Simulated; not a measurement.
Es9+, 90 electrons, occupied as [Rn] 6d2 7s2 (not the ground configuration). Method: scalar-relativistic Kohn-Sham, LDA (Slater exchange, Perdew-Wang correlation), spin-polarised, spherical densities, point nucleus; open shells are filled with parallel spins first (spin-orbit coupling, left out, can overturn this in heavy ions); computed with a radial shooting solver on a logarithmic mesh with Libxc functionals. Some entries of the table are withheld. Estimate them.

| orbital | occ. | eigenvalue (hartree) | r(max) (bohr) | <r> (bohr) |
|---|---|---|---|---|
| 1s up | 1 | -5125.539 | 0.007041 | 0.01217 |
| 1s down | 1 | -5125.539 | 0.007041 | 0.01217 |
| 2s up | 1 | -992.3985 | 0.04290 | 0.05107 |
| 2s down | 1 | -992.3938 | 0.04290 | 0.05107 |
| 2p up | 3 | -801.1239 | 0.03758 | 0.04875 |
| 2p down | 3 | -801.1196 | 0.03758 | 0.04875 |
| 3s up | 1 | -262.0059 | 0.1222 | 0.1321 |
| 3s down | 1 | -262.0032 | 0.1222 | 0.1321 |
| 3p up | 3 | -209.8774 | 0.1270 | 0.1383 |
| 3p down | 3 | -209.8746 | 0.1270 | 0.1382 |
| 3d up | 5 | -170.0486 | 0.1042 | 0.1263 |
| 3d down | 5 | -170.0448 | 0.1042 | 0.1263 |
| 4s up | 1 | -74.98454 | 0.2709 | 0.2837 |
| 4s down | 1 | -74.98015 | 0.2709 | 0.2837 |
| 4p up | 3 | -58.00864 | 0.2936 | 0.3092 |
| 4p down | 3 | -58.00425 | 0.2936 | 0.3092 |
| 4d up | 5 | -42.84619 | 0.2959 | 0.3194 |
| 4d down | 5 | -42.84115 | 0.2959 | 0.3194 |
| 4f up | 7 | -27.44211 | 0.2527 | 0.3090 |
| 4f down | 7 | -27.43709 | 0.2527 | 0.3090 |
| 5s up | 1 | -22.72331 | 0.5499 | 0.5709 |
| 5s down | 1 | -22.71235 | 0.5499 | 0.5709 |
| 5p up | 3 | -17.16005 | 0.6134 | 0.6415 |
| 5p down | 3 | -17.14915 | 0.6135 | 0.6414 |
| 5d up | 5 | -11.79307 | 0.6771 | 0.7224 |
| 5d down | 5 | -11.78084 | 0.6771 | 0.7220 |
| 6s up | 1 | -7.97762 | 1.076 | 1.115 |
| 6s down | 1 | -7.93987 | 1.074 | 1.112 |
| 6p up | 3 | -6.19741 | 1.234 | 1.284 |
| 6p down | 3 | -6.14736 | 1.231 | 1.281 |
| 6d up | 2 | -4.42947 | (1) | 1.534 |
| 6d down | 0 | -4.37420 | (2) | 1.536 |
| 7s up | 1 | -3.71169 | (3) | 2.035 |
| 7s down | 1 | -3.67541 | (4) | 2.047 |
| 7p up | 0 | -3.06033 | 2.320 | 2.326 |
| 7p down | 0 | -3.03592 | 2.330 | 2.341 |
| 7d up | 0 | -2.36216 | 2.775 | (5) |
| 7d down | 0 | -2.34737 | 2.790 | (6) |

Answer. 
(1) 6d up r(max) (bohr): 1.459
(2) 6d down r(max) (bohr): 1.457
(3) 7s up r(max) (bohr): 2.017
(4) 7s down r(max) (bohr): 2.024
(5) 7d up <r> (bohr): 2.757
(6) 7d down <r> (bohr): 2.773

The calculation behind this took 0.37 s (wall time) on one thread (processor not recorded).
